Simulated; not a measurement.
Results of a calculation; reference values are marked as such.
Question: Valence configurations of Cm I (all share [Rn]). Code: a radial shooting solver on a logarithmic mesh with Libxc functionals. Model: Dirac Kohn-Sham, BLYP, spin-unpolarised, spherical densities, point nucleus; open shells fill j = l - 1/2 first. Order these by energy: 5f8 7s2; 5f6.5 6d1 7s2 7p0.5; 5f7 6d1 7p2; 5f8 6d1 7s1; 5f5 6d1 7s2 7p2; 5f7 6d1 7s2; 5f6 6d1 7s2 7p1; 5f7.5 6d1.5 7s1; 5f6.5 6d1.5 7s2.

Answer: From the lowest, in eV above it: 5f8 7s2 0.000; 5f7 6d1 7s2 1.922; 5f8 6d1 7s1 2.682; 5f7.5 6d1.5 7s1 3.175; 5f6.5 6d1.5 7s2 3.831; 5f6.5 6d1 7s2 7p0.5 4.426; 5f7 6d1 7p2 7.998; 5f6 6d1 7s2 7p1 8.198; 5f5 6d1 7s2 7p2 21.392. NIST lists [Rn] 5f7 6d1 7s2 as the ground configuration; this level of theory puts 5f8 7s2 lower, by 1.922 eV. The energies are those of spherical spin-averaged densities, not of single terms. No valid solution was reached for [Rn] 5f9 6d1.

Cost: 10 timed runs behind this (1 unconverged or failed) lasted 0.22 to 2.6 s of wall time each (median 0.26 s), on one thread (processor not recorded).
